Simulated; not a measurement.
Po, configuration [Hg] 6p4.

Calculated with a radial shooting solver on a logarithmic mesh with Libxc functionals: Dirac Kohn-Sham, RPBE, spin-unpolarised, spherical densities, point nucleus; open shells fill j = l - 1/2 first.

Energy parts (eV):
part                       energy
total                  -605410.02
kinetic                 711644.96
electron-nucleus      -1538033.63
Hartree                 232073.83
exchange-correlation    -11095.18

Orbitals (lengths in bohr, moments of r in powers of bohr):
[
 {"orbital": "1s1/2", "occ.": "2", "eigenvalue (eV)": "-93116.68", "<1/r>": "105.4", "<r^4>": "3.130e-07"},
 {"orbital": "2s1/2", "occ.": "2", "eigenvalue (eV)": "-16789.28", "<1/r>": "26.16", "<r^4>": "0.00004440"},
 {"orbital": "2p1/2", "occ.": "2", "eigenvalue (eV)": "-16134.11", "<1/r>": "26.08", "<r^4>": "0.00002605"},
 {"orbital": "2p3/2", "occ.": "4", "eigenvalue (eV)": "-13677.25", "<1/r>": "20.52", "<r^4>": "0.00004326"},
 {"orbital": "3s1/2", "occ.": "2", "eigenvalue (eV)": "-4073.592", "<1/r>": "9.581", "<r^4>": "0.001597"},
 {"orbital": "3p1/2", "occ.": "2", "eigenvalue (eV)": "-3778.122", "<1/r>": "9.484", "<r^4>": "0.001378"},
 {"orbital": "3p3/2", "occ.": "4", "eigenvalue (eV)": "-3226.090", "<1/r>": "8.026", "<r^4>": "0.002000"},
 {"orbital": "3d3/2", "occ.": "4", "eigenvalue (eV)": "-2745.425", "<1/r>": "7.927", "<r^4>": "0.001301"},
 {"orbital": "3d5/2", "occ.": "6", "eigenvalue (eV)": "-2628.898", "<1/r>": "7.608", "<r^4>": "0.001452"},
 {"orbital": "4s1/2", "occ.": "2", "eigenvalue (eV)": "-946.8666", "<1/r>": "4.077", "<r^4>": "0.03439"},
 {"orbital": "4p1/2", "occ.": "2", "eigenvalue (eV)": "-817.9292", "<1/r>": "3.965", "<r^4>": "0.03603"},
 {"orbital": "4p3/2", "occ.": "4", "eigenvalue (eV)": "-681.0023", "<1/r>": "3.462", "<r^4>": "0.05122"},
 {"orbital": "4d3/2", "occ.": "4", "eigenvalue (eV)": "-472.1945", "<1/r>": "3.269", "<r^4>": "0.05786"},
 {"orbital": "4d5/2", "occ.": "6", "eigenvalue (eV)": "-446.6521", "<1/r>": "3.157", "<r^4>": "0.06414"},
 {"orbital": "4f5/2", "occ.": "6", "eigenvalue (eV)": "-175.1248", "<1/r>": "2.836", "<r^4>": "0.08918"},
 {"orbital": "5s1/2", "occ.": "2", "eigenvalue (eV)": "-170.6375", "<1/r>": "1.719", "<r^4>": "0.7719"},
 {"orbital": "4f7/2", "occ.": "8", "eigenvalue (eV)": "-169.1483", "<1/r>": "2.793", "<r^4>": "0.09423"},
 {"orbital": "5p1/2", "occ.": "2", "eigenvalue (eV)": "-125.3302", "<1/r>": "1.598", "<r^4>": "1.015"},
 {"orbital": "5p3/2", "occ.": "4", "eigenvalue (eV)": "-98.2414", "<1/r>": "1.414", "<r^4>": "1.505"},
 {"orbital": "5d3/2", "occ.": "4", "eigenvalue (eV)": "-34.5588", "<1/r>": "1.143", "<r^4>": "3.889"},
 {"orbital": "5d5/2", "occ.": "6", "eigenvalue (eV)": "-31.1266", "<1/r>": "1.100", "<r^4>": "4.510"},
 {"orbital": "6s1/2", "occ.": "2", "eigenvalue (eV)": "-16.3867", "<1/r>": "0.6269", "<r^4>": "35.90"},
 {"orbital": "6p1/2", "occ.": "2", "eigenvalue (eV)": "-7.0608", "<1/r>": "0.5020", "<r^4>": "97.31"},
 {"orbital": "6p3/2", "occ.": "2", "eigenvalue (eV)": "-4.6948", "<1/r>": "0.4264", "<r^4>": "190.4"}
]

The highest occupied level is 6p3/2 at -4.695 eV. The density falls to 0.001 e/bohr^3 at r = 4.70 bohr.

Run time: the calculation behind this needed 0.26 s of wall time on one thread (processor not recorded).
